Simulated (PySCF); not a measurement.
# Calculated NMR data

[PySCF: structure optimised with GFN2-xTB; spin–spin couplings from B3LYP/pcJ-1 (spin–dipole term left out of most H,H and C,H couplings); GIAO PBE0/pcSseg-1 shieldings; one averaged value for each set of equivalent atoms; in vacuum; relativity neglected; one computed conformer]

δ = σ(ref) − σ, references computed at the same level: TMS for 1H (31.72 ppm) and 13C (186.93 ppm). Multiplet labels drop J under 1 Hz and among equivalent protons, and merge close values. Unscaled 3J(H,H) run several per cent high. Splittings of carbon signals by F and P are missing where no couplings were computed. Where no couplings were computed, multiplicities follow the n + 1 count of equivalent neighbours, and m marks all less simple cases (inequivalent or close neighbours, rings, F or P nearby). Shifts are as computed. Against solution values, carbons near 30 ppm lie about +3 ppm off and those near 130 ppm about +5 ppm (rms about the fit 2.1 ppm; single classes can miss by 10 ppm). Of 1328 compounds with measured shifts, 309 miss one by over three times the rms of a fit or turn the order of signals round; such compounds aren't used in these exercises. Signals without a measured value on file couldn't be tested in this way; 1H shifts scatter by 0.2 ppm about their fit, and single ones miss by 0.5 ppm.

**1.** `C=C=Cn1cccc1`, C7H7N. 1H NMR (500 MHz, computed): δ 7.01 (m, 1H), 6.78 (m, 2H), 6.47 (m, 2H), 5.89 (m, 2H). 13C{1H} NMR (computed): δ 218.0, 122.3, 116.7, 105.7, 93.2.

**2.** `FCC/C=C/C(F)(F)F`, C5H6F4. 1H NMR (500 MHz, computed): δ 6.69 (m, 1H), 5.94 (m, 1H), 4.83 (m, 2H), 2.49 (m, 2H). 13C{1H} NMR (computed): δ 146.4 (CH), 131.7 (C), 130.5 (CH), 84.5 (CH2), 39.7 (CH2).

**3.** SMILES C=C=C/C=C/F, C5H5F. 1H NMR (500 MHz, computed): δ 7.03 (m, 1H), 6.11 (m, 1H), 5.80 (m, 1H), 5.23 (m, 2H). 13C{1H} NMR (computed): δ 226.0, 160.0, 116.6, 92.4, 80.9.

**4.** 2-vinylpyridine (SMILES C=Cc1ccccn1). 1H NMR (500 MHz, computed): δ 8.92 (dd, J = 5.4, 1.6 Hz, 1H), 7.90 (td, J = 8.5, 1.6 Hz, 1H), 7.49 (d, J = 17.8 Hz, 1H), 7.22 (dd, J = 8.4, 5.4 Hz, 1H), 7.19 (d, J = 8.7 Hz, 1H), 6.88 (dd, J = 17.8, 11.5 Hz, 1H), 5.89 (d, J = 11.5 Hz, 1H). 13C{1H} NMR (computed): δ 160.4 (C), 155.4 (CH), 142.7 (CH), 142.7 (CH), 128.8 (CH2), 128.3 (CH), 126.8 (CH).

**5.** SMILES C(=C\C(C=C)=C)/C#N, C7H7N. 1H NMR (500 MHz, computed): δ 7.28 (d, 1H), 6.76 (m, 1H), 5.93 (d, 1H), 5.88 (m, 1H), 5.82 (m, 1H), 5.65 (m, 1H), 5.63 (m, 1H). 13C{1H} NMR (computed): δ 158.8 (CH), 151.2 (C), 142.8 (CH), 129.3 (CH2), 129.2 (CH2), 123.2 (C), 108.8 (CH).

Wall time of the runs: PBE0/pcSseg-1 NMR shielding (5 runs, 11 to 15 atoms), 13 to 26 s each; B3LYP/pcJ-1 indirect spin-spin coupling (15 atoms), 1.8 min. They ran on one thread of various AMD EPYC, Arm Neoverse and Intel Xeon processors (where recorded). Each time covers all that its run computed. Some hosts were shared with other jobs.
